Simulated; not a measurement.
C4H11NSi, SMILES C[SiH2]N=C(C)C.

Coordinates come from a B3LYP-D3(BJ)/def2-SVP optimisation. A frequency run showed that this geometry is not a minimum. The structure was generated by enumeration, and PubChem lists no compound with its InChIKey, so it may never have been made. One conformer was computed; it need not be the lowest.

Two levels are set side by side: PBE/def2-SVPD and PBE0/def2-SVPD. Energy differences of separate SCF runs at the same geometry; the states with an electron removed or added have multiplicity 2 and 2. Differences are taken from unrounded values.

```csv
quantity,PBE
vertical ionisation energy (eV),8.31
vertical singlet–triplet gap (eV),3.61
```

Problem. These are the PBE values. What does PBE0 give? (The exact figures need the calculation; the answer reports its results.)

Solution. 
| quantity | PBE0 | PBE minus PBE0 |
|---|---|---|
| vertical ionisation energy (eV) | 8.45 | -0.14 |
| vertical singlet–triplet gap (eV) | 3.61 | 0.01 |

Here PBE gives about what the other level gives.
